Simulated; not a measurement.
A set of 12 reactions (substitution), with CCSD(T)/CBS values in kJ/mol:

| reaction | ΔE |
| --- | --- |
| `CC1=C(I)C1` + `CC(F)S` → `CSC(C)F` + `IC1=CC1` | 28.9 |
| `ClCC1=C[SiH2]1` + `[NH2][GeH3]` → `[GeH3][NH]C1=C[SiH2]1` + `CCl` | -9.3 |
| `C[O][SnH]([OH])[Cl]` + `OC1=NC1` → `COC1=NC1` + `[OH][SnH]([OH])[Cl]` | -20.6 |
| `NCOCN` + H–F → `NCOCF` + NH₃ | 3.0 |
| `[CH3][GeH]([OH])[SeH]` + `[OH][Ge][SH]` → `C[S][Ge][OH]` + `[OH][GeH2][SeH]` | 58.1 |
| `CC[NH][SbH2]` + `CC(C)(C)N` → `CCNC(C)(C)C` + `[NH2][SbH2]` | 11.6 |
| `O/C=N/CF` + `[NH2][AlH2]` → `FC[NH][AlH2]` + `N=CO` | 3.4 |
| `[CH3][GeH]([SH])[Cl]` + `C=C[Si](N)(O)Cl` → `C=C[Si](N)(Cl)OC` + `[SH][GeH2][Cl]` | 99.3 |
| `[OH][GeH]([SH])[CH2]F` + `CB(O)O` → `CB(O)OCF` + `[OH][GeH2][SH]` | 16.8 |
| `CC(F)(F)CF` + `[OH][Ge][SH]` → `C[O][Ge][SH]` + `FCC(F)F` | 91.6 |
| `CO[SiH2]CN` + `PS` → `NCSP` + `CO[SiH3]` | 20.7 |
| `C[C@H](F)[C@H](F)C(F)F` + `OC(F)CF` → `FCC(F)OC(F)F` + `CC(F)CF` | 9.2 |

Program: an electronic-structure code. Geometries: PBE0-D4/def2-TZVP. ΔE: electronic, gas phase. CBS: MP2 limit from def2 TZ/QZ plus the TZ coupled-cluster correction, frozen cores. This one scheme is used for every species. DFT in def2-TZVPP. B3LYP here is the variant with VWN-RPA as its local correlation; programs differ in this. Elements past krypton have def2 core potentials. For Ge, I, Sb, Se, Sn outer-core shells are correlated without core-valence functions, which leaves a few kJ/mol of doubt a bond. Scalar relativity is left out up to krypton. Each species was taken in one conformer, which may not be the lowest.

**Question.** Give the mean, mean absolute and largest difference (level minus CCSD(T)/CBS, kJ/mol) for: PBE-D4, PBE0-D4, B2PLYP, PBE, r2SCAN, PBE0, B3LYP, CCSD/def2-TZVPP, HF/def2-QZVPP, MP2/def2-QZVPP, SCS-MP2/def2-QZVPP, HF/CBS(def2), MP2/CBS(def2), CCSD/CBS(def2). (Estimate.)

**Answer.** The calculation gave: 
```csv
level,mean,mean absolute,largest
PBE-D4,-4.0,5.0,-12.0
PBE0-D4,-2.7,4.0,-10.0
B2PLYP,-2.9,4.1,-9.3
PBE,-4.0,5.5,-10.6
r2SCAN,-3.3,4.3,-12.8
PBE0,-2.7,4.2,-8.7
B3LYP,-4.5,6.1,-14.7
CCSD/def2-TZVPP,-0.6,2.6,-4.4
HF/def2-QZVPP,-5.9,8.5,-20.2
MP2/def2-QZVPP,1.3,2.4,7.2
SCS-MP2/def2-QZVPP,-0.7,1.3,-3.2
HF/CBS(def2),-5.9,8.6,-20.3
MP2/CBS(def2),1.7,2.8,8.2
CCSD/CBS(def2),0.3,1.0,3.1
```

The largest T1 diagnostic in the set is 0.015, for `C[O][Ge][SH]` (customary mark 0.02).

CCSD(T)/CBS is a level of theory with its own doubt, and the functionals carry their triple-zeta basis error, so these figures describe this set and don't rank the functionals.

Wall-clock times of runs on species here (2 to 22 atoms): PBE-D4/def2-TZVPP single point (47 runs), 0.2 to 16 s each on 2 to 4 threads, plus one NVIDIA H100 GPU for 5 of the runs; MP2/def2-QZVPP single point (39 runs), 3.7 to 52 s each on 2 to 4 threads, plus one NVIDIA H100 GPU for 7 of the runs; PBE0-D4/def2-TZVP relaxation (47 runs), 0.76 s to 5.1 min each on 2 to 4 threads, plus one NVIDIA H100 GPU for 8 of the runs; PBE0-D4/def2-TZVP vibrational analysis (34 runs), 1.2 s to 5.1 min each on 2 to 4 threads, plus one NVIDIA H100 GPU for 2 of the runs. They ran on various AMD EPYC, Arm Neoverse and Intel Xeon processors (where recorded). Some hosts and some GPUs were shared with other jobs. The program was a development build.
